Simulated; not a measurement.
A set of 12 reactions (redistribution), with CCSD(T)/CBS values in kJ/mol:

```
                                                                               reaction     ΔE
   `[NH]=[V]([NH2])([OH])[F]` + `CC[SiH2]O` → `[NH]=[V]([NH2])([OH])[OH]` + `CC[SiH2]F`  -13.7
                      `CB(N)[SiH2]C#N` + `CO[SiH2]Cl` → `CB(N)[SiH2]Cl` + `CO[SiH2]C#N`   17.0
                                    `C=CB[SeH]` + `NB(Cl)CO` → `NB([SeH])CO` + `C=CBCl`   21.2
`O=C=N[Si](F)(F)F` + `C[CH2][Al]([Cl])[Cl]` → `CC[Si](F)(F)F` + `O=C=[N][Al]([Cl])[Cl]`  -51.8
      `C[SiH2][SiH](C)F` + `O[SiH2][SiH2]CCl` → `C[SiH2][SiH](C)Cl` + `O[SiH2][SiH2]CF`   70.7
                          `C[Te]B(O)O` + `C=C(F)[SiH3]` → `C=C(F)[Te]C` + `OB(O)[SiH3]`   98.6
    `F[B]([AlH2])[O][AlH2]` + `NC(F)[SiH2]O` → `NC(F)[B](F)[AlH2]` + `O[SiH2][O][AlH2]`  -31.1
                    `O[Si](F)(Cl)Cl` + `C=N[SiH2]NC` → `C=N[Si](O)(F)Cl` + `CN[SiH2]Cl`  -23.7
                 `[SiH3][SnH2][Cl]` + `BN[SiH2]NC` → `C[NH][SnH2][SiH3]` + `BN[SiH2]Cl`   64.0
                `N[SiH2][SiH2]CO` + `N[SiH](Cl)Br` → `N[SiH2][SiH2]Cl` + `N[SiH](Br)CO`  -14.0
              `F[SiH2][SiH2]S` + `C=C[Si](O)(O)O` → `C=C[SiH2][SiH2]S` + `O[Si](O)(O)F`  -36.3
                         `C[BH][GeH2][SiH3]` + `NB(O)F` → `O[B](F)[GeH2][SiH3]` + `CBN`  -39.8
```

Computed with an electronic-structure code on PBE0-D4/def2-TZVP structures; ΔE is electronic, products minus reactants. CCSD(T)/CBS is the MP2 limit (def2-TZVPP, def2-QZVPP) plus CCSD(T) − MP2 in def2-TZVPP, frozen cores. This one scheme is used for every species. Functionals use def2-TZVPP. B3LYP here is the variant with VWN-RPA as its local correlation; programs differ in this. Elements past krypton have def2 core potentials. For Br, Ge, Se, Sn, Te, V outer-core shells are correlated without core-valence functions, which leaves a few kJ/mol of doubt a bond. Scalar relativity is left out up to krypton. One conformer a species, not always the lowest. Close contacts that the SMILES don't draw, and that count in the energies: Al···N 2.15 Å in `NC(F)[B](F)[AlH2]`.

Q: Give the mean, mean absolute and largest difference (level minus CCSD(T)/CBS, kJ/mol) for: PBE-D4, r2SCAN-D4, PBE0-D4, B3LYP-D4, ωB97M-V, B2PLYP, r2SCAN, B3LYP, CCSD(T)/def2-TZVPP, HF/def2-QZVPP, SCS-MP2/def2-QZVPP, HF/CBS(def2), MP2/CBS(def2), CCSD/CBS(def2). (Estimate.)

A: The calculation gave: 
| level | mean | mean absolute | largest |
| --- | --- | --- | --- |
| PBE-D4 | 0.2 | 5.9 | -13.7 |
| r2SCAN-D4 | 0.9 | 2.7 | 9.9 |
| PBE0-D4 | 0.5 | 3.3 | -11.8 |
| B3LYP-D4 | 1.4 | 4.1 | 14.1 |
| ωB97M-V | 0.8 | 2.9 | 8.7 |
| B2PLYP | 1.3 | 2.8 | 9.8 |
| r2SCAN | 1.0 | 2.8 | 9.9 |
| B3LYP | 2.1 | 5.2 | 17.6 |
| CCSD(T)/def2-TZVPP | -0.4 | 1.4 | 3.8 |
| HF/def2-QZVPP | 3.5 | 6.3 | 18.4 |
| SCS-MP2/def2-QZVPP | 0.6 | 1.1 | 2.9 |
| HF/CBS(def2) | 3.5 | 6.3 | 18.5 |
| MP2/CBS(def2) | 0.4 | 1.6 | 6.1 |
| CCSD/CBS(def2) | 0.6 | 1.2 | 3.2 |

The largest T1 diagnostic in the set is 0.030, for `[NH]=[V]([NH2])([OH])[OH]` (customary mark 0.02).

CCSD(T)/CBS is a level of theory with its own doubt, and the functionals carry their triple-zeta basis error, so these figures describe this set and don't rank the functionals.

Wall-clock times of runs on species here (6 to 14 atoms): PBE-D4/def2-TZVPP single point (48 runs), 1.2 to 6.5 s each on 2 to 4 threads, plus one NVIDIA H100 GPU for one of the runs; B3LYP-D4/def2-TZVPP single point (48 runs), 1.8 to 12 s each on 2 to 4 threads, plus one NVIDIA H100 GPU for one of the runs; B97M-V/def2-TZVPP single point (32 runs), 3.5 to 17 s each on 2 to 4 threads; MP2/def2-QZVPP single point (46 runs), 3.1 to 62 s each on 2 to 4 threads, plus one NVIDIA H100 GPU for 2 of the runs; CCSD(T)/def2-QZVPP single point (2 runs), 23 to 43 s each on one NVIDIA H100 GPU, with 2 threads; CCSD(T)/def2-TZVPP single point (48 runs), 4.2 s to 18 min each on 2 to 4 threads, plus one NVIDIA H100 GPU for 4 of the runs. They ran on various AMD EPYC, Arm Neoverse and Intel Xeon processors (where recorded). Some hosts and some GPUs were shared with other jobs. The program was a development build.
